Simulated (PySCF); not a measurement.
A database entry of computed molecular properties.

```json
{
 "formula": "C8H8F2",
 "smiles": "FC(F)C1=CC=CC12CC2",
 "inchi": "InChI=1S/C8H8F2/c9-7(10)6-2-1-3-8(6)4-5-8/h1-3,7H,4-5H2",
 "charge": 0,
 "multiplicity": 1,
 "geometry_level": "PBE0-D3(BJ)/def2-SVP",
 "electronic_structure_code": "PySCF",
 "results": {
  "PBE0-D3(BJ)/def2-SVP geometry optimisation, gas phase": {
   "rotational_constants_GHz": [2.024, 1.234, 0.953]
  },
  "CAM-B3LYP/def2-SVPD ground state and vertical TDDFT (core frozen in the response)": {
   "dipole_D": 1.78,
   "homo_eV": -7.94,
   "lumo_eV": -0.12,
   "S1_eV": 4.86,
   "strongest_line_of_6_singlets_eV": 6.06,
   "polarisability_au": 91.1,
   "r2_bohr2_about_centre_of_nuclear_charge": 1287.5,
   "singlets_eV_and_f": [
    [4.86, 0.098],
    [6.06, 0.23],
    [6.66, 0.002],
    [7.03, 0.0],
    [7.06, 0.026],
    [7.27, 0.0]
   ]
  }
 }
}
```

The rotational constants make it an asymmetric top with κ = (2B − A − C)/(A − C) = -0.47, nearer the prolate limit (−1). In atomic units the dipole is 0.70 e·bohr (1 au = 2.5417 D). The polarisability is 13.50 Å³ as a volume (1 au = 0.148185 Å³), or 1.23 au for each of the 74 electrons. S1 lies 2.96 eV below the HOMO–LUMO gap; its leading configuration is HOMO→LUMO, weight 0.98. The 6 singlets span 4.86 to 7.27 eV, and their oscillator strengths add up to 0.36.

For the geometry optimisation (PBE0-D3(BJ)/def2-SVP), on Arm Neoverse N1, one thread, on a shared host, this took 2.9 min and 0.81 GiB of memory at its peak.

The values belong to the conformer `[F:1][CH:2]([F:3])[C:4]1=[CH:5][CH:6]=[CH:7][C:8]12[CH2:9][CH2:10]2`: F1–C2–C4–C5 119°.
